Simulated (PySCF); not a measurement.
Isomers of C7H10OSi2.

All values: PBE0/pcSseg-1 (PySCF) at GFN2-xTB geometries, gas phase, one conformer each.

(1) Rank by dipole moment, lowest first.
A. `[CH:1]1=[CH:2][C@H:3]([c:4]2[cH:5][cH:6][cH:7][o:8]2)[SiH2:9][SiH2:10]1` with C2–C3–C4–C5 112°, C1–C2–C3–C4 94°, C2–C3–Si9–Si10 23°, C3–Si9–Si10–C1 -18°, C2–C1–Si10–Si9 11°
B. `[CH2:1]=[C:2]1[SiH2:3][C:4]([SiH3:5])=[C:6]([CH:7]=[O:8])[C:9]1=[CH2:10]` with C4–C6–C7–O8 1°
C. `[CH:1]#[C:2][Si@@H:3]1[CH:4]=[C:5]([C:6](=[CH2:7])[CH3:8])[SiH2:9][O:10]1` with C4–C5–C6–C7 179°

(2) Rank by LUMO energy, lowest first.
A. `[CH:1]1=[CH:2][C@H:3]([c:4]2[cH:5][cH:6][cH:7][o:8]2)[SiH2:9][SiH2:10]1` with C2–C3–C4–C5 112°, C1–C2–C3–C4 94°, C2–C3–Si9–Si10 23°, C3–Si9–Si10–C1 -18°, C2–C1–Si10–Si9 11°
B. `[CH:1]#[C:2][Si@@H:3]1[CH:4]=[C:5]([C:6](=[CH2:7])[CH3:8])[SiH2:9][O:10]1` with C4–C5–C6–C7 179°
C. `[CH2:1]=[C:2]1[SiH2:3][C:4]([SiH3:5])=[C:6]([CH:7]=[O:8])[C:9]1=[CH2:10]` with C4–C6–C7–O8 1°

## Answers

(1) A (0.92 D), C (2.13 D), B (3.44 D).

(2) C (-2.62 eV), B (-1.44 eV), A (-0.49 eV).

All values together:

```tsv
SMILES	μ (D)	HOMO (eV)	LUMO (eV)	lowest IAO charge (e)	highest IAO charge (e)	lowest Hirshfeld charge (e)	highest Hirshfeld charge (e)
C=C1[SiH2]C([SiH3])=C(C=O)C1=C	3.44	-7.01	-2.62	-0.474 (C)	+0.757 (Si)	-0.158 (O)	+0.339 (Si)
C=C1[SiH2]C(C=O)=C([SiH3])C1=C	3.37	-7.04	-2.73	-0.399 (O)	+0.734 (Si)	-0.171 (O)	+0.330 (Si)
C1=C[C@H](c2ccco2)[SiH2][SiH2]1	0.92	-6.28	-0.49	-0.428 (C)	+0.452 (Si)	-0.148 (C)	+0.232 (Si)
C#C[Si@@H]1C=C(C(=C)C)[SiH2]O1	2.13	-7.13	-1.44	-0.888 (O)	+1.143 (Si)	-0.317 (O)	+0.432 (Si)
```

Conformers: `[CH2:1]=[C:2]1[SiH2:3][C:4]([SiH3:5])=[C:6]([CH:7]=[O:8])[C:9]1=[CH2:10]` with C4–C6–C7–O8 1°; `[CH2:1]=[C:2]1[SiH2:3][C:4]([CH:5]=[O:6])=[C:7]([SiH3:8])[C:9]1=[CH2:10]` with Si3–C4–C5–O6 -179°; `[CH:1]1=[CH:2][C@H:3]([c:4]2[cH:5][cH:6][cH:7][o:8]2)[SiH2:9][SiH2:10]1` with C2–C3–C4–C5 112°, C1–C2–C3–C4 94°, C2–C3–Si9–Si10 23°, C3–Si9–Si10–C1 -18°, C2–C1–Si10–Si9 11°; `[CH:1]#[C:2][Si@@H:3]1[CH:4]=[C:5]([C:6](=[CH2:7])[CH3:8])[SiH2:9][O:10]1` with C4–C5–C6–C7 179°.

Time and hardware: 4 timed runs behind this (PBE0/pcSseg-1 NMR shielding; inputs of 20 atoms) took 62 s to 2.3 min of wall time each, on one thread of Arm Neoverse N1 or Arm Neoverse V2. The hosts were shared, so the times are rough.
